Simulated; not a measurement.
All-electron atom: the mendelevium ion Md8+ in [Rn] 5f7. All-electron calculation, non-relativistic Kohn-Sham, PBE, spin-polarised, spherical densities, point nucleus; open shells are filled with parallel spins first (spin-orbit coupling, left out, can overturn this in heavy ions); relativity is left out, which matters for an element this heavy. Program: a radial shooting solver on a logarithmic mesh with Libxc functionals.

Normalised radial functions P(r) = r R(r), r in bohr:

```
   r/bohr * 5d up, o 5f down, + 6p up (the largest magnitude, 1.4, reaches the edge; | marks zero, & curves that meet)
0.0006627                             &
0.0008839                             &
 0.001179                             &
 0.001572                             &
 0.002097                             &
 0.002797                             &
 0.003731                             &
 0.005016                             &
  0.00669                             &+
 0.008923                             &+
   0.0119                             & +
  0.01587                             o* +
  0.02117                             o * +
  0.02824                             o  *+
  0.03766                             o   +*
  0.05023                             |o+     *
    0.067                           + | o        *
  0.08936                        +    |    o     *
   0.1192                        +    |     * o
    0.159                        *    +           o
    0.212               *             |     +      o
   0.2828               *             |      +o
   0.3771                          o+ |*
   0.5071              o   +          |                   *
   0.6763      o               +      |                          *
    0.902        o                    |       +           *
    1.203               o             |        *         +
    1.605                      o      | *              +
     2.14                           o *       +
    2.854                             & +
    3.807                             &
```

5d up: eigenvalue -285.59 eV, 2 radial nodes at r = 0.141, 0.372 bohr, <r> = 0.716 bohr, 90 % of the charge inside 1.03 bohr. 5f down (empty): eigenvalue -142.13 eV, 1 radial node at r = 0.354 bohr, <r> = 0.863 bohr, 90 % of the charge inside 1.30 bohr. 6p up: eigenvalue -130.54 eV, 4 radial nodes at r = 0.0593, 0.162, 0.360, 0.778 bohr, <r> = 1.40 bohr, 90 % of the charge inside 1.96 bohr.

Timing: the run behind this took 0.27 s (wall time) on one thread (processor not recorded).
